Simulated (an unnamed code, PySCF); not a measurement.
C₄H₄ClF, SMILES C=C/C=C(\F)Cl. Atoms are numbered in the order given.

```xyz
10

C     -0.4352    -3.1118     0.0000
C      0.2124    -1.9311     0.0000
C     -0.4553    -0.6465     0.0000
C      0.2032     0.5274     0.0000
F      1.5287     0.6038     0.0000
Cl    -0.5442     2.0752     0.0000
H     -1.5292    -3.1621     0.0000
H      0.1116    -4.0579     0.0000
H      1.3083    -1.9145     0.0000
H     -1.5476    -0.6066     0.0000
```

The structure is a stationary point at r2SCAN-D4/def2-SVP. Other conformers were not sampled.

Vertical ionisation energy (IE) and electron affinity (EA) in eV. Rows of orbital energies are one-electron estimates. Where ΔSCF, EOM or ADC give a negative EA the extra electron is unbound and the value depends on the basis.

```tsv
level	IE	EA
−ε(HOMO), −ε(LUMO), PBE0/def2-TZVP (PySCF)	6.72	1.17
−ε(HOMO), −ε(LUMO), PBE/def2-TZVP (PySCF)	5.68	2.04
ΔSCF, CAM-B3LYP/def2-SVPD (unnamed code), final states of multiplicity 2 and 2	8.85	-0.51
ΔSCF, PBE/def2-SVPD (unnamed code), final states of multiplicity 2 and 2	___	___
```

Question: Complete the blanks. (The exact figures need the calculation; the answer reports its results.)

Answer: 
- ΔSCF, PBE/def2-SVPD (unnamed code), final states of multiplicity 2 and 2, IE: 8.63
- ΔSCF, PBE/def2-SVPD (unnamed code), final states of multiplicity 2 and 2, EA: -0.57

Question: What vertical singlet–triplet gap does ΔSCF give with CAM-B3LYP/def2-SVPD (unnamed code) and with PBE/def2-SVPD (unnamed code)? (Estimate from the structure and the level; the computed values follow.)

Answer: 3.05 and 2.98 eV (triplet above singlet where positive).
